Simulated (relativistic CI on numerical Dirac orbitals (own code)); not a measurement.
**Electric-dipole lines of Es²⁹⁺**

Method of calculation: Dirac-Coulomb-Breit CI, orbitals from a KLI potential per configuration, model QED, unscaled Slater integrals (own radial code, finite nucleus).

Configuration list (outside the closed core [Kr] 4d10 4f14): 5s²5p⁶5d², 5s²5p⁶5d5f, 5s²5p⁵5d³, 5s²5p⁶5d6s, 5s²5p⁶5d5g, 5s5p⁶5d³, 5s²5p⁵5d²5f, 5s²5p⁶5d6p, 5s²5p⁶5f6s, 5s²5p⁵5d²5g, 5s5p⁶5d²5f, 5s²5p⁶5f², 5s²5p⁵5f³, 5s²5p⁶6s², 5s²5p⁵5f6s². Double excitations out of closed p, d and f shells are left out; levels of such configurations are missing from the list, as are those of other unlisted configurations, and high levels can miss mixing partners. These lack a partner that the ground configuration has and come out too high: 5s²5p⁵5d²5g, 5s5p⁶5d²5f.

```tsv
λ vac (nm)	Lower	Upper	A (s⁻¹)	log gf	S velocity/length
4.9178	5s²5p⁶5d² ³F2 [1]	5s²5p⁵5d³ ³D°1 [113]	2.66e+12	0.46	0.85
4.9439	5s²5p⁶5d² ³F3 [3]	5s²5p⁵5d³ ¹G°4 [127]	1.10e+12	0.56	0.81
4.9801	5s²5p⁶5d² ³P1 [5]	5s²5p⁵5d³ ³D°2 [131]	2.02e+12	0.57	0.82
4.9840	5s²5p⁶5d² ³P2 [4]	5s²5p⁵5d³ ³S°1 [129]	3.11e+12	0.54	0.81
4.9948	5s²5p⁶5d² ³P2 [4]	5s²5p⁵5d³ ¹F°3 [128]	1.39e+12	0.56	0.77
5.0149	5s²5p⁶5d² ¹G4 [6]	5s²5p⁵5d³ ¹F°3 [128]	1.93e+12	0.71	0.88
5.0167	5s²5p⁶5d² ¹G4 [6]	5s²5p⁵5d³ ¹G°4 [127]	4.08e+12	1.14	0.78
5.0297	5s²5p⁶5d² ³F3 [3]	5s²5p⁵5d³ ³D°3 [119]	1.21e+12	0.51	0.83
5.0495	5s²5p⁶5d² ¹D2 [8]	5s²5p⁵5d³ ³D°3 [143]	2.61e+12	0.84	0.82
5.0580	5s²5p⁶5d² ³F3 [3]	5s²5p⁵5d³ ³D°2 [118]	2.49e+12	0.68	0.88
5.0583	5s²5p⁶5d² ¹D2 [8]	5s²5p⁵5d³ ³P°2 [141]	3.08e+12	0.77	0.85
5.0620	5s²5p⁶5d² ³F4 [7]	5s²5p⁵5d³ ³D°3 [137]	2.52e+12	0.83	0.87
5.0626	5s²5p⁶5d² ³F4 [7]	5s²5p⁵5d³ ³G°5 [136]	3.52e+12	1.17	0.80
5.0829	5s²5p⁶5d² ³F4 [7]	5s²5p⁵5d³ ³F°4 [135]	3.22e+12	1.05	0.79
5.0887	5s²5p⁶5d² ¹D2 [8]	5s²5p⁵5d³ ¹P°1 [139]	3.51e+12	0.61	0.81
5.1654	5s²5p⁶5d² ³F2 [1]	5s²5p⁵5d³ ³F°2 [107]	3.54e+12	0.85	0.83
5.2803	5s²5p⁶5d² ³F3 [3]	5s²5p⁵5d³ ³G°4 [114]	1.03e+12	0.59	0.80
5.3266	5s²5p⁶5d² ³F3 [3]	5s²5p⁵5d³ ⁵G°3 [109]	8.22e+11	0.39	0.79
5.3429	5s²5p⁶5d² ¹G4 [6]	5s²5p⁵5d³ ³I°5 [115]	1.28e+12	0.78	0.80
6.4969	5s²5p⁶5d² ³F2 [1]	5s²5p⁵5d³ ³D°3 [85]	9.13e+11	0.61	0.87
6.5021	5s²5p⁶5d² ³F2 [1]	5s²5p⁶5d5f ¹F°3 [84]	2.23e+12	1.00	0.86
6.5810	5s²5p⁶5d² ¹G4 [6]	5s²5p⁶5d5f ¹H°5 [102]	6.94e+11	0.70	0.93
6.6391	5s²5p⁶5d² ³F3 [3]	5s²5p⁶5d5f ³F°4 [96]	4.88e+11	0.46	0.91
6.6681	5s²5p⁶5d² ³F3 [3]	5s²5p⁶5d5f ³D°3 [95]	8.34e+11	0.59	0.84
6.6736	5s²5p⁶5d² ³F2 [1]	5s²5p⁶5d5f ³F°3 [80]	3.94e+11	0.27	0.78
6.6938	5s²5p⁶5d² ³P0 [2]	5s²5p⁶5d5f ³D°1 [86]	1.92e+12	0.59	0.89
6.7007	5s²5p⁶5d² ³F3 [3]	5s²5p⁶5d5f ³G°4 [93]	1.37e+12	0.92	0.86
6.7643	5s²5p⁶5d² ³P2 [4]	5s²5p⁶5d5f ³D°3 [95]	1.13e+12	0.74	0.88
6.7647	5s²5p⁶5d² ¹G4 [6]	5s²5p⁶5d5f ³G°5 [97]	1.72e+12	1.11	0.89
6.7677	5s²5p⁶5d² ³P2 [4]	5s²5p⁶5d5f ³D°2 [94]	1.19e+12	0.61	0.85
6.8351	5s²5p⁶5d² ¹G4 [6]	5s²5p⁶5d5f ³G°4 [93]	5.07e+11	0.50	0.75
6.8371	5s²5p⁵5d³ ³D°2 [10]	5s²5p⁵5d²5f ³D3 [185]	1.10e+12	0.73	0.91
6.8877	5s²5p⁶5d² ³F2 [1]	5s²5p⁶5d5f ³F°2 [74]	5.77e+11	0.31	0.88
7.0436	5s²5p⁶5d² ³F2 [1]	5s²5p⁵5d³ ³D°2 [67]	6.50e+11	0.38	0.86
7.1885	5s²5p⁶5d² ³F4 [7]	5s²5p⁶5d5f ¹H°5 [102]	1.12e+12	0.98	0.95
7.3181	5s²5p⁶5d² ¹D2 [8]	5s²5p⁶5d5f ¹F°3 [101]	1.42e+12	0.90	0.88
7.3615	5s²5p⁶5d² ³F3 [3]	5s²5p⁶5d5f ³F°3 [80]	6.02e+11	0.53	0.82
7.3693	5s²5p⁶5d² ¹D2 [8]	5s²5p⁶5d5f ³P°2 [100]	1.12e+12	0.66	0.90
7.4082	5s²5p⁶5d² ³F4 [7]	5s²5p⁶5d5f ³G°5 [97]	3.62e+11	0.52	0.93
7.4157	5s²5p⁶5d² ³F4 [7]	5s²5p⁶5d5f ³F°4 [96]	1.00e+12	0.87	0.83
7.4736	5s²5p⁶5d² ³F3 [3]	5s²5p⁶5d5f ¹G°4 [78]	4.02e+11	0.48	0.93
7.6411	5s²5p⁶5d² ¹G4 [6]	5s²5p⁶5d5f ¹G°4 [78]	5.71e+11	0.65	0.79
7.6675	5s²5p⁶5d² ³F4 [7]	5s²5p⁵5d³ ³D°3 [89]	1.03e+12	0.80	0.84
7.7089	5s²5p⁶5d² ¹G4 [6]	5s²5p⁵5d³ ¹F°3 [76]	6.38e+11	0.60	0.86
8.0388	5s²5p⁶5d² ³F2 [1]	5s²5p⁵5d³ ³F°2 [33]	4.06e+11	0.29	0.63
```

Terms are leading LS components. Brackets give the number of a level in order of energy, since labels repeat. The list gives strong lines, with weight on those to low levels, among the lowest 200 of 1637 levels, so that lines to higher ones, which can be the strongest, are missing. Levels whose partners in the same complex of configurations lie outside the list can be far off, and so can their lines. Rates are taken at the computed energies, electric ones in the length gauge. A velocity-to-length ratio far from 1 marks an uncertain rate.

At this charge energies of transitions that change n are usually good to better than 1 %, and those within a shell (Δn = 0) to a few per cent. Terms inside the open d or f shell come out 10 to 20 % too wide with unscaled integrals.

LS names give the leading component of a level, which can be under half, so a name can repeat, a term be missing and a line seem to break the LS rules.

Time and hardware: the calculation behind this took 1.6 s of wall time on one thread of Arm Neoverse V2. The host was shared, so the time is rough.
